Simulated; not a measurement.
Consider the formal exchange of groups at a B–O bond: `O[B](Cl)[GaH2]` + `C1=CC1` → `Cl[BH][GaH2]` + `OC1=CC1`.

Calculated with an electronic-structure code (gas phase, PBE0-D4/def2-TZVP geometries, no zero-point term in ΔE). CCSD(T)/CBS adds triple-zeta CCSD(T) − MP2 to the extrapolated MP2 energy (def2 sets, frozen cores). This one scheme is used for every species. DFT in def2-TZVPP. For Ga outer-core shells are correlated without core-valence functions, which leaves a few kJ/mol of doubt a bond. Scalar relativity is left out up to krypton. Each species was taken in one conformer, which may not be the lowest.

`O[B](Cl)[GaH2]`:

Z-matrix (Å, degrees):
```
B
Cl 1 1.789
Ga 1 2.095 2 118.3
O 1 1.344 2 118.4 3 180.0
H 3 1.572 1 121.3 2 88.5
H 3 1.572 1 121.3 2 -89.0
H 4 0.965 1 114.1 2 -0.0
```

`C1=CC1`:

```xyz
7

C     0.555    0.506   -0.453
C    -0.661    0.575   -0.036
C     0.068   -0.687    0.311
H     1.385    0.948   -0.977
H    -1.588    1.116    0.044
H    -0.167   -1.609   -0.222
H     0.410   -0.849    1.333
```

`Cl[BH][GaH2]`:

Z-matrix (Å, degrees):
```
B
Ga 1 2.085
Cl 1 1.749 2 119.1
H 1 1.196 2 126.2 3 180.0
H 2 1.573 1 121.5 3 89.6
H 2 1.573 1 121.5 3 -89.5
```

`OC1=CC1`:

Cartesian coordinates in Å:
```
O 1.533 -1.035 -0.010
C 0.502 -0.219 0.174
C -0.081 0.665 0.902
C -0.774 0.252 -0.395
H 1.406 -1.510 -0.837
H -0.153 1.299 1.766
H -1.661 -0.387 -0.353
H -0.774 0.935 -1.248
```

Question: Is it downhill or uphill in electronic energy at CCSD(T)/CBS, and by how much? (Best estimate.)

Answer: The calculation gave: Uphill: ΔE = +212.3 kJ/mol.

Question: What do these levels give: revPBE-D4, CAM-B3LYP-D4, r2SCAN0, CAM-B3LYP, HF/def2-SVP, MP2/def2-TZVPP? (An estimate is asked.)

Answer: The calculation gave: revPBE-D4 194.5, CAM-B3LYP-D4 208.2, r2SCAN0 205.4, CAM-B3LYP 207.4, HF/def2-SVP 211.9, MP2/def2-TZVPP 215.4 kJ/mol.

Largest T1 diagnostic among the species: 0.014.

From PBE to PBE0 (25 % exact exchange), in def2-TZVPP and without D4, ΔE moves by +4.4 kJ/mol. Leaving LDA and LC-ωPBE aside and taking each functional with its dispersion term where it has one, the values, not all of them listed here, spread over 15.3 kJ/mol, from revPBE-D4 to ωB97M-V.

Wall-clock times of runs on species here (6 to 8 atoms): revPBE-D4/def2-TZVPP single point (4 runs), 0.3 to 1.8 s each; LC-wPBE/def2-TZVPP single point (4 runs), 0.35 to 2.3 s each; CCSD(T)/def2-SVP single point (4 runs), 0.25 to 2.1 s each; B97M-V/def2-TZVPP single point (4 runs), 0.8 to 8 s each; PBE0-D4/def2-TZVP relaxation (4 runs), 1.4 to 29 s each; PBE0-D4/def2-TZVP vibrational analysis (4 runs), 9.5 to 63 s each. They ran on 2 to 4 threads of various AMD EPYC and Arm Neoverse processors (where recorded). Some hosts were shared with other jobs. The program was a development build.
